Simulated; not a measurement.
The structure below was handed to an optimiser as a first guess. Al3Si2, start arrangement: square pyramid, atoms in the order Si-Al-Si-Al-Al.

```xyz
5

Si     1.6718     0.0000    -0.3357
Al     0.0000     1.6718    -0.3357
Si    -1.6718     0.0000    -0.3357
Al     0.0000    -1.6718    -0.3357
Al     0.0000     0.0000     1.3429
```
Charge 0, spin multiplicity 2.

Task: Where does a relaxation with B3LYP (VWN5)-D3(BJ)/def2-TZVP, unrestricted take it?

Result: After 14 energy evaluations the energy has fallen by 24.8 kcal/mol and the atoms rearrange to a network that is three-dimensional, 6 bonds (3 Al with 2 neighbours, 2 Si with 3 neighbours). Against the start: No longer counted as bonds: Al2–Al5 (2.37 → 3.28 Å), Al4–Al5 (2.37 → 3.28 Å). The end point (C2v): minimum.

Final geometry:
```xyz
5

Si     1.6227     0.0000     0.0537
Al     0.0000     1.6563    -0.9804
Si    -1.6227     0.0000     0.0537
Al     0.0000    -1.6563    -0.9804
Al     0.0000     0.0000     1.8535
```

Another start of this set ends 12.1 kcal/mol lower at this level (planar, 6 bonds (1 Al with 1 neighbour, 2 Al with 2 neighbours, 1 Si with 3 neighbours, 1 Si with 4 neighbours); Cs). <S²> is 0.91 against 0.75 for a pure state. The multiplicity was held at 2; other spin states were not compared, and one may lie lower. Bonds are judged by distance (1.2 times the sum of covalent radii, 1.32 for bridging hydrogen, 1.5 where pieces are held stiffly; atoms across a flat four-ring of two O, N, S or halogen bridges, and doubly bridged s-block atoms, are not joined).
